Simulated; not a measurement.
Input file for the program: R-HF/def2-TZVPP on GaH5O (SMILES O.[GaH3]), atoms moved off the minimum.

Input:
```yaml
crystal:
  periodic: [false, false, false]
  atoms:
    - {symbol: Ga, position_ang: [-0.40411752, 0.20236623, 0.03232846]}
    - {symbol: H, position_ang: [-0.74193943, 0.86619103, 1.32751828]}
    - {symbol: H, position_ang: [0.13523757, 1.30075818, -1.26751977]}
    - {symbol: H, position_ang: [-1.25044544, -0.98424902, -0.62122897]}
    - {symbol: O, position_ang: [1.33335987, -0.75806085, 0.30216523]}
    - {symbol: H, position_ang: [2.11801430, -0.30139583, 0.67700169]}
    - {symbol: H, position_ang: [1.76384506, -1.29624869, -0.48553951]}
basis:
  gaussian:
    orbitals: def2-TZVPP
hamiltonian:
  xc: {name: HF}
scf: {lower_state_search: off}
output: {forces: true}
```

Output:

```
WARN dft: RAYON_NUM_THREADS=1 ignored (pool sized by the plan → 1); use --threads N
Functional definition: HF
these checks for a lower state are left out or cut short: stability, starts, cluster_reference, orbital_swaps, neighbouring_geometries, increment
integrals: 0.05 GiB planned
959 factors; their error is unknown
mean field: 0.35 GiB planned
mean field evaluation 1: about -54448.0309 eV, gradient 2.8e1 eV
mean field evaluation 2: about -54449.2637 eV, gradient 1.6e1 eV
mean field evaluation 4: about -54449.6738 eV, gradient 5.1e-1 eV
mean field evaluation 8: about -54450.4927 eV, gradient 4.9e-1 eV
mean field -54450.49290656 eV, -2001.0187064465 hartree, gradient 1.6e-6 eV, S^2 0.000000; 0 other end points of the search recorded, 0 dependent functions left out
the calculation of the forces begins
reference -54450.49290656 eV, -2001.0187064465 hartree; 22, 22 occupied and 127, 127 virtual orbitals, 959 factors
Total energy: -54450.49290656 eV, -2001.0187064465 hartree
Atom 0 at    -0.404118     0.202366     0.032328 Å, force    -0.386651     0.956354    -3.257740 eV/Å
Atom 1 at    -0.741939     0.866191     1.327518 Å, force    -0.123794     0.445691     1.392565 eV/Å
Atom 2 at     0.135238     1.300758    -1.267520 Å, force    -0.362054    -0.924473     1.249901 eV/Å
Atom 3 at    -1.250445    -0.984249    -0.621229 Å, force     0.106544    -0.045252     0.268899 eV/Å
Atom 4 at     1.333360    -0.758061     0.302165 Å, force     4.760351    -1.881993    -2.224832 eV/Å
Atom 5 at     2.118014    -0.301396     0.677002 Å, force    -1.787921    -0.657698    -0.478892 eV/Å
Atom 6 at     1.763845    -1.296249    -0.485540 Å, force    -2.206475     2.107371     3.050099 eV/Å
Dipole moment:     1.010868    -0.474256     0.214755 e Å
Checks for a lower state left out: stability, starts, cluster_reference, orbital_swaps, neighbouring_geometries, increment
```

Self-consistency was reached.

Cost: very roughly 2.1 core-seconds.
